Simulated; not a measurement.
Isolated molecules relaxed with PBE0-D4/def2-TZVP; ΔE leaves out vibrations. CCSD(T)/CBS adds triple-zeta CCSD(T) − MP2 to the extrapolated MP2 energy (def2 sets, frozen cores). DFT in def2-TZVPP. B3LYP here is the variant with VWN-RPA as its local correlation; programs differ in this. Elements past krypton have def2 core potentials. For Ge, Sb outer-core shells are correlated without core-valence functions, which leaves a few kJ/mol of doubt a bond. Scalar relativity is left out up to krypton.

Reaction (substitution at a C–Ge bond): `C#[C][GeH2][SbH2]` + `[OH][SbH2]` → `C#C[O][SbH2]` + `[GeH3][SbH2]`

`C#[C][GeH2][SbH2]`:

Cartesian coordinates in Å:
```
C -2.279 -0.739 -1.154
C -1.450 -0.163 -0.494
Ge -0.078 0.698 0.501
Sb 2.206 -0.083 -0.519
H -3.020 -1.243 -1.732
H -0.248 2.216 0.331
H -0.248 0.320 1.980
H 2.063 -1.586 0.278
H 3.055 0.580 0.810
```

`[OH][SbH2]`:

```xyz
5

O     0.872    0.744   -0.383
Sb   -0.181   -0.682    0.486
H     1.793    0.670   -0.121
H    -1.451    0.366    0.958
H    -1.033   -1.099   -0.941
```

`C#C[O][SbH2]`:

Cartesian coordinates in Å:
```
C 1.514 -0.953 -0.485
C 0.316 -0.859 -0.441
O -0.964 -0.776 -0.403
Sb -1.834 0.844 0.428
H 2.570 -1.055 -0.534
H -0.805 0.844 1.796
H -0.796 1.954 -0.362
```

`[GeH3][SbH2]`:

Cartesian coordinates in Å:
```
Ge 0.180 -0.676 0.663
Sb -1.119 1.126 -0.726
H 1.632 -0.849 0.192
H 0.180 -0.258 2.144
H -0.551 -2.024 0.539
H 0.201 2.206 -0.623
H -0.523 0.476 -2.189
```

CCSD(T)/CBS gives +1.01 eV.

Q: Another level gave +0.76 eV. Which?
A. CCSD/def2-TZVPP
B. PBE/def2-TZVPP
C. LDA (SPW92)/def2-TZVPP
D. B3LYP/def2-TZVPP

A: D. B3LYP 0.76, PBE 0.71, CCSD/def2-TZVPP 0.97, LDA (SPW92) 0.57 eV.

Largest T1 diagnostic among the species: 0.015.

In def2-TZVPP, CCSD(T) changes the Hartree–Fock value by +0.14 eV (the triples alone add +0.01 eV) and MP2 changes it by +0.20 eV. From PBE to PBE0 (25 % exact exchange), in def2-TZVPP and without D4, ΔE moves by +0.05 eV. At CCSD(T), def2-SVP lies −0.37 eV from the extrapolated value and def2-TZVPP −0.03 eV.

CCSD(T)/CBS has its own doubt, a few kJ/mol and more with outer-core shells, so smaller differences from it don't rank the levels.

Wall-clock times of runs on species here (5 to 9 atoms): PBE0-D4/def2-TZVPP single point (4 runs), 1.1 to 2.3 s each; CCSD(T)/def2-SVP single point (4 runs), 0.9 to 5.5 s each; PBE0-D4/def2-TZVP relaxation (4 runs), 8.5 to 22 s each; CCSD(T)/def2-TZVPP single point (4 runs), 12 to 91 s each; PBE0-D4/def2-TZVP vibrational analysis (4 runs), 27 s to 2.2 min each. They ran on 2 to 4 threads of various AMD EPYC and Arm Neoverse processors. The hosts were shared, so the times are rough. The program was a development build.
